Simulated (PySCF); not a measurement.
Isomers of C4H14GaN, from PBE0-D3(BJ)/def2-SVP geometry optimisation, gas phase in PySCF. One conformer each, no zero-point energy, no frequencies.

Problem. Which is lowest in electronic energy at this level?
A. Ga(NH2Me)Me3, `C[NH2]->[Ga]([CH3])([CH3])[CH3]`: A = 2515, B = 1650, C = 1638 MHz, dipole 4.55 D
B. `[CH3:1][CH2:2][N+:3]([CH3:4])([CH3:5])[GaH3-:6]` with C1–C2–N3–C4 177°: A = 2715, B = 1645, C = 1334 MHz, dipole 4.82 D
C. Ga(NH2tBu)H3, `[H][Ga]([H])([H])<-[NH2]C(C)(C)C`: A = 4203, B = 1028, C = 1027 MHz, dipole 5.45 D
D. `[CH3:1][CH2:2][CH2:3][N@H+:4]([CH3:5])[GaH3-:6]` with C1–C2–C3–N4 180°, C2–C3–N4–C5 -171°: A = 3043, B = 1172, C = 899.5 MHz, dipole 5.00 D

Solution. A. That is Ga(NH2Me)Me3, `C[NH2]->[Ga]([CH3])([CH3])[CH3]`, 6.8 kcal/mol below the next.

```tsv
SMILES	mapped SMILES	E (Eh)	relative (kcal/mol)	relative (kJ/mol)	dipole (D)
C[NH2]->[Ga]([CH3])([CH3])[CH3]	–	-2139.57196	0.0	0.0	4.55
[H][Ga]([H])([H])<-[NH2]C(C)(C)C	–	-2139.56105	6.8	28.6	5.45
CCC[N@H+](C)[GaH3-]	[CH3:1][CH2:2][CH2:3][N@H+:4]([CH3:5])[GaH3-:6]	-2139.54640	16.0	67.1	5.00
CC[N+](C)(C)[GaH3-]	[CH3:1][CH2:2][N+:3]([CH3:4])([CH3:5])[GaH3-:6]	-2139.53796	21.3	89.3	4.82
```

Time and hardware: 4 timed runs behind this (PBE0-D3(BJ)/def2-SVP geometry optimisation; inputs of 20 atoms) needed 1.7 to 5.9 min of wall time each, on one thread of various Arm Neoverse and Intel Xeon processors (where recorded). Some hosts were shared, so the times are rough.
